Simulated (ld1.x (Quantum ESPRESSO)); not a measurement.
# PBE TM semilocal dataset for promethium, scalar-relativistic all-electron reference.

Input for ld1.x (Quantum ESPRESSO) 7.5:

```
&input
   title='Pm', zed=61., rel=1, dft='PBE', iswitch=3,
   config='[Xe] 4f5 5d0 6s2 6p0',
   nld=4, rlderiv=4.05, eminld=-5.0, emaxld=5.0, deld=0.02
 /
 &inputp
   pseudotype=1, tm=.true., lloc=0,
   nlcc=.true., new_core_ps=.true.,
   file_pseudopw='Pm.pp', file_wfcaegen='ae.wfc', file_wfcncgen='nc.wfc'
 /
4
5P  2  1   6.00   0.00  2.25  2.25  0.0
5D  3  2   0.00   0.00  3.75  3.75  0.0
4F  4  3   5.00   0.00  1.40  1.40  0.0
5S  1  0   2.00   0.00  1.75  1.75  0.0
 &test
   configts(1)='4f5 5s2 5p6 5d0 6s2 6p0'
 /
```

Command:

```bash
ld1.x < Pm.in > Pm.out
```

Output (shortened: banner, matrices, multipoles, cross overlaps and the repeated all-electron block are left out):

```
Program LD1 v.7.5
     --------------------------- All-electron run ----------------------------

     Pm
     scalar relativistic calculation

     atomic number is 61.00
     dft =PBE   lsd =0 sic =0 latt =0  beta=0.20 tr2=1.0E-14
     Exchange-correlation= PBE
                           (   1   4   3   4   0   0   0)
     mesh =1259 r(mesh) = 100.89962 a.u. xmin = -7.00 dx = 0.01250
     1 Ry =  13.60569312 eV, c = 137.03599908

     n l     nl                  e(Ry)          e(Ha)          e(eV)
     1 0     1S 1( 2.00)     -3309.2406     -1654.6203    -45024.5119
     2 0     2S 1( 2.00)      -538.0379      -269.0189     -7320.3782
     2 1     2P 1( 6.00)      -480.4554      -240.2277     -6536.9290
     3 0     3S 1( 2.00)      -117.3281       -58.6640     -1596.3299
     3 1     3P 1( 6.00)       -99.2502       -49.6251     -1350.3677
     4 0     4S 1( 2.00)       -23.3280       -11.6640      -317.3940
     4 1     4P 1( 6.00)       -17.3969        -8.6985      -236.6970
     3 2     3D 1(10.00)       -74.4846       -37.2423     -1013.4152
     5 0     5S 1( 2.00)        -3.0775        -1.5388       -41.8717
     5 1     5P 1( 6.00)        -1.6663        -0.8331       -22.6710
     4 2     4D 1(10.00)        -9.0225        -4.5113      -122.7576
     4 3     4F 1( 5.00)        -0.1582        -0.0791        -2.1523
     5 2     5D 1( 0.00)        -0.1325        -0.0662        -1.8027
     6 0     6S 1( 2.00)        -0.2603        -0.1302        -3.5419
     6 1     6P 1( 0.00)        -0.0897        -0.0448        -1.2198

     final scf error:  4.2E-15 reached in  32 iterations

     Etot =  -20041.139296 Ry,  -10020.569648 Ha, -272673.591101 eV

     Ekin =   21377.325812 Ry,   10688.662906 Ha,  290853.334783 eV
     Encl =  -48731.525912 Ry,  -24365.762956 Ha, -663026.186972 eV
     Eh   =    7770.315099 Ry,    3885.157549 Ha,  105720.522701 eV
     Exc  =    -457.254295 Ry,    -228.627147 Ha,   -6221.261614 eV

     normalization and overlap integrals

     s(1S/1S) =  1.000000  <r> =   0.0232  <r2> =    0.0007  r(max) =   0.0148
     s(2S/2S) =  1.000000  <r> =   0.0990  <r2> =    0.0116  r(max) =   0.0843
     s(2P/2P) =  1.000000  <r> =   0.0871  <r2> =    0.0093  r(max) =   0.0673
     s(3S/3S) =  1.000000  <r> =   0.2605  <r2> =    0.0775  r(max) =   0.2379
     s(3P/3P) =  1.000000  <r> =   0.2588  <r2> =    0.0776  r(max) =   0.2350
     s(4S/4S) =  1.000000  <r> =   0.5929  <r2> =    0.3966  r(max) =   0.5497
     s(4P/4P) =  1.000000  <r> =   0.6278  <r2> =    0.4481  r(max) =   0.5779
     s(3D/3D) =  1.000000  <r> =   0.2362  <r2> =    0.0657  r(max) =   0.1924
     s(5S/5S) =  1.000000  <r> =   1.4405  <r2> =    2.3351  r(max) =   1.2861
     s(5P/5P) =  1.000000  <r> =   1.6938  <r2> =    3.2647  r(max) =   1.4574
     s(4D/4D) =  1.000000  <r> =   0.6882  <r2> =    0.5498  r(max) =   0.6000
     s(4F/4F) =  1.000000  <r> =   1.0687  <r2> =    1.6306  r(max) =   0.6387
     s(5D/5D) =  1.000000  <r> =   3.3295  <r2> =   13.9176  r(max) =   2.2015
     s(6S/6S) =  1.000000  <r> =   4.3769  <r2> =   21.7639  r(max) =   3.7215
     s(6P/6P) =  1.000000  <r> =   6.1009  <r2> =   42.8032  r(max) =   5.0235

     ------------------------ End of All-electron run ------------------------

     --------------------- Generating NC pseudopotential ---------------------

      Generating local pot.: lloc=0, matching radius rcloc =   1.7500

      Computing core charge for nlcc:

       r > 0.95 : true rho core
      Core charge pseudized with two Bessel functions
      Integrated core pseudo-charge :  26.03

      Wfc   5P  rcut= 2.257  Using Troullier-Martins method

      Wfc   5D  rcut= 3.721  Using Troullier-Martins method

      Wfc   4F  rcut= 1.404  Using Troullier-Martins method

     ------------------- End of pseudopotential generation -------------------

     Computing logarithmic derivative in   4.03657

       Warning: n=3, l=1 expected 1 nodes, found 0
       Setting wfc to zero for this iteration
       (This warning will only be printed once per wavefunction)

     Computing logarithmic derivative in   4.03657
     Computing the partial wave expansion
       no projector for channel:   0
     R is outside the sphere for l=    1 j= 0.00
     R is outside the sphere for l=    2 j= 0.00
     R is outside the sphere for l=    3 j= 0.00

     ---------------------- Testing the pseudopotential ----------------------

     Pm
     scalar relativistic calculation

     atomic number is 61.00   valence charge is 15.00
     dft =PBE   lsd =0 sic =0 latt =0  beta=0.20 tr2=1.0E-14
     mesh =1259 r(mesh) = 100.89962 xmin = -7.00 dx = 0.01250

     n l     nl             e AE (Ry)        e PS (Ry)    De AE-PS (Ry)
     4 3     4F   1( 5.00)       -0.15819       -0.15818       -0.00001
     1 0     5S   1( 2.00)       -3.07751       -3.07752        0.00001
     2 1     5P   1( 6.00)       -1.66629       -1.66629        0.00000
     3 2     5D   1( 0.00)       -0.13249       -0.13249        0.00000
     2 0     6S   1( 2.00)       -0.26032       -0.26882        0.00850  !
     3 1     6P   1( 0.00)       -0.08965       -0.08965        0.00000

     eps = 7.7E-15  iter = 16

     Etot =  -20041.139296 Ry,  -10020.569648 Ha, -272673.591101 eV
     Etotps =  -215.740129 Ry,    -107.870064 Ha,   -2935.293988 eV

     Ekin =     126.309197 Ry,      63.154598 Ha,    1718.524172 eV
     Encl =    -264.425479 Ry,    -132.212740 Ha,   -3597.691921 eV
     Ehrt =     122.427913 Ry,      61.213956 Ha,    1665.716613 eV
     Ecxc =    -102.746932 Ry,     -51.373466 Ha,   -1397.943221 eV
     (Ecc =     -78.724379 Ry,     -39.362189 Ha,   -1071.099740 eV)
     Epseu=     -97.304828 Ry,     -48.652414 Ha,   -1323.899631 eV

     ---------------------- End of pseudopotential test ----------------------
```

ld1.x takes every shell without a wave as core, so the model core holds the 6s electrons as well and exchange and correlation see them twice. This cancels in the reference configuration, but the file is broken for other ones, and its errors say nothing about a proper core correction.

Generation and configuration tests took about 2.7 s on one core of a shared server CPU.

Transferability test of the new file with ld1.x, input:

```
&input
   title='Pm', zed=61., rel=1, dft='PBE', iswitch=2,
   config='[Xe] 4f5 5d0 6s2 6p0'
 /
 &test
   file_pseudo='Pm.pp', nconf=8,
   configts(1)='4f5 5s2 5p6 5d0 6s2 6p0',
   configts(2)='4f5 5s2 5p6 5d0 6s1 6p0',
   configts(3)='4f5 5s2 5p6 5d0 6s0 6p0',
   configts(4)='4f4 5s2 5p6 5d0 6s0 6p0',
   configts(5)='4f5 5s2 5p6 5d0.5 6s1.5 6p0',
   configts(6)='4f5 5s2 5p6 5d1 6s0 6p0',
   configts(7)='4f5 5s2 5p6 5d0 6s0 6p1',
   configts(8)='4f6 5s2 5p6 5d0 6s0 6p0'
 /
```

```bash
ld1.x < Pm.test.in > Pm.test.out
```

Pseudopotential blocks of its output, shortened (energy terms left out; the distinct warnings before each block abridged to one line each):

```
     Warning: n=3, l=1 expected 1 nodes, found 0
     ---------------------- Testing the pseudopotential ----------------------

     n l     nl             e AE (Ry)        e PS (Ry)    De AE-PS (Ry)
     4 3     4F   1( 5.00)       -0.15819       -0.15818       -0.00001
     1 0     5S   1( 2.00)       -3.07751       -3.07752        0.00001
     2 1     5P   1( 6.00)       -1.66629       -1.66629        0.00000
     3 2     5D   1( 0.00)       -0.13249       -0.13249        0.00000
     2 0     6S   1( 2.00)       -0.26032       -0.26882        0.00850  !
     3 1     6P   1( 0.00)       -0.08965       -0.08965        0.00000

     eps = 2.7E-15  iter = 25

     Etot =  -20041.139296 Ry,  -10020.569648 Ha, -272673.591101 eV
     Etotps =  -215.740128 Ry,    -107.870064 Ha,   -2935.293973 eV

     ---------------------- End of pseudopotential test ----------------------

          ---------------------- Testing the pseudopotential ----------------------

     n l     nl             e AE (Ry)        e PS (Ry)    De AE-PS (Ry)
     4 3     4F   1( 5.00)       -0.59916       -0.61538        0.01621  !
     1 0     5S   1( 2.00)       -3.52342       -3.53824        0.01481  !
     2 1     5P   1( 6.00)       -2.11112       -2.12535        0.01423  !
     3 2     5D   1( 0.00)       -0.53395       -0.55106        0.01711  !
     2 0     6S   1( 1.00)       -0.61079       -0.64657        0.03578  !
     3 1     6P   1( 0.00)       -0.38764       -0.11629       -0.27135  !

     eps = 6.0E-15  iter = 24

     Etot =  -20040.707645 Ry,  -10020.353822 Ha, -272667.718180 eV
     Etotps =  -215.286942 Ry,    -107.643471 Ha,   -2929.128068 eV
     dEtot_ae =       0.431652 Ry
     dEtot_ps =       0.453186 Ry,   Delta E=      -0.021534 Ry

     ---------------------- End of pseudopotential test ----------------------

          ---------------------- Testing the pseudopotential ----------------------

     n l     nl             e AE (Ry)        e PS (Ry)    De AE-PS (Ry)
     4 3     4F   1( 5.00)       -1.11651       -1.14782        0.03131  !
     1 0     5S   1( 2.00)       -4.04600       -4.07306        0.02706  !
     2 1     5P   1( 6.00)       -2.62929       -2.65577        0.02648  !
     3 2     5D   1( 0.00)       -0.99993       -1.03282        0.03289  !
     2 0     6S   1( 0.00)       -0.99884       -1.06852        0.06968  !
     3 1     6P   1( 0.00)       -0.71435       -0.21939       -0.49496  !

     eps = 4.3E-15  iter = 22

     Etot =  -20039.903542 Ry,  -10019.951771 Ha, -272656.777801 eV
     Etotps =  -214.432378 Ry,    -107.216189 Ha,   -2917.501132 eV
     dEtot_ae =       1.235755 Ry
     dEtot_ps =       1.307750 Ry,   Delta E=      -0.071995 Ry

     ---------------------- End of pseudopotential test ----------------------

          ---------------------- Testing the pseudopotential ----------------------

     n l     nl             e AE (Ry)        e PS (Ry)    De AE-PS (Ry)
     4 3     4F   1( 4.00)       -2.32653       -2.35208        0.02556  !
     1 0     5S   1( 2.00)       -5.09144       -5.11428        0.02283  !
     2 1     5P   1( 6.00)       -3.60435       -3.62810        0.02375  !
     3 2     5D   1( 0.00)       -1.78589       -1.79811        0.01223  !
     2 0     6S   1( 0.00)       -1.59068       -1.68056        0.08988  !
     3 1     6P   1( 0.00)       -1.22427       -0.42965       -0.79462  !

     eps = 5.6E-15  iter = 22

     Etot =  -20038.198647 Ry,  -10019.099323 Ha, -272633.581524 eV
     Etotps =  -212.700822 Ry,    -106.350411 Ha,   -2893.942116 eV
     dEtot_ae =       2.940650 Ry
     dEtot_ps =       3.039305 Ry,   Delta E=      -0.098656 Ry

     ---------------------- End of pseudopotential test ----------------------

          ---------------------- Testing the pseudopotential ----------------------

     n l     nl             e AE (Ry)        e PS (Ry)    De AE-PS (Ry)
     4 3     4F   1( 5.00)       -0.11469       -0.12160        0.00691  !
     1 0     5S   1( 2.00)       -3.03023       -3.03486        0.00464
     2 1     5P   1( 6.00)       -1.62216       -1.62603        0.00388
     3 2     5D   1( 0.50)       -0.10721       -0.11027        0.00305
     2 0     6S   1( 1.50)       -0.24412       -0.25573        0.01162  !
     3 1     6P   1( 0.00)       -0.08184       -0.08184        0.00000

     eps = 6.8E-15  iter = 18

     Etot =  -20041.073057 Ry,  -10020.536529 Ha, -272672.689875 eV
     Etotps =  -215.669569 Ry,    -107.834784 Ha,   -2934.333969 eV
     dEtot_ae =       0.066239 Ry
     dEtot_ps =       0.070559 Ry,   Delta E=      -0.004320 Ry

     ---------------------- End of pseudopotential test ----------------------

          ---------------------- Testing the pseudopotential ----------------------

     n l     nl             e AE (Ry)        e PS (Ry)    De AE-PS (Ry)
     4 3     4F   1( 5.00)       -0.47134       -0.50941        0.03807  !
     1 0     5S   1( 2.00)       -3.38825       -3.41920        0.03095  !
     2 1     5P   1( 6.00)       -1.98429       -2.01282        0.02853  !
     3 2     5D   1( 1.00)       -0.44736       -0.47734        0.02998  !
     2 0     6S   1( 0.00)       -0.55164       -0.59922        0.04758  !
     3 1     6P   1( 0.00)       -0.34411       -0.34411        0.00000

     eps = 8.0E-15  iter = 20

     Etot =  -20040.616796 Ry,  -10020.308398 Ha, -272666.482121 eV
     Etotps =  -215.177662 Ry,    -107.588831 Ha,   -2927.641232 eV
     dEtot_ae =       0.522500 Ry
     dEtot_ps =       0.562466 Ry,   Delta E=      -0.039966 Ry

     ---------------------- End of pseudopotential test ----------------------

          BEWARE! Errors in PS-KS equations
     ---------------------- Testing the pseudopotential ----------------------

     n l     nl             e AE (Ry)        e PS (Ry)    De AE-PS (Ry)
     4 3     4F   1( 5.00)       -0.68505       -1.14782        0.46277  !
     1 0     5S   1( 2.00)       -3.61233       -4.07306        0.46073  !
     2 1     5P   1( 6.00)       -2.19796       -2.65577        0.45780  !
     3 2     5D   1( 0.00)       -0.60081       -0.78105        0.18024  !
     2 0     6S   1( 0.00)       -0.66019       -0.49619       -0.16400  !
     3 1     6P   1( 1.00)       -0.43491       -0.03618       -0.39874  !

     eps = 8.4E-15  iter = 60

     Etot =  -20040.483290 Ry,  -10020.241645 Ha, -272664.665682 eV
     Etotps =  -214.468552 Ry,    -107.234276 Ha,   -2917.993304 eV
     dEtot_ae =       0.656006 Ry
     dEtot_ps =       1.271576 Ry,   Delta E=      -0.615569 Ry

     ---------------------- End of pseudopotential test ----------------------

          ---------------------- Testing the pseudopotential ----------------------

     n l     nl             e AE (Ry)        e PS (Ry)    De AE-PS (Ry)
     4 3     4F   1( 6.00)       -0.23252       -0.26807        0.03554  !
     1 0     5S   1( 2.00)       -3.22336       -3.25716        0.03379  !
     2 1     5P   1( 6.00)       -1.85144       -1.88331        0.03187  !
     3 2     5D   1( 0.00)       -0.39225       -0.43036        0.03812  !
     2 0     6S   1( 0.00)       -0.52305       -0.57210        0.04905  !
     3 1     6P   1( 0.00)       -0.32756       -0.32756        0.00000

     eps = 5.1E-15  iter = 17

     Etot =  -20040.539892 Ry,  -10020.269946 Ha, -272665.435786 eV
     Etotps =  -215.099539 Ry,    -107.549770 Ha,   -2926.578323 eV
     dEtot_ae =       0.599405 Ry
     dEtot_ps =       0.640588 Ry,   Delta E=      -0.041184 Ry

     ---------------------- End of pseudopotential test ----------------------
```
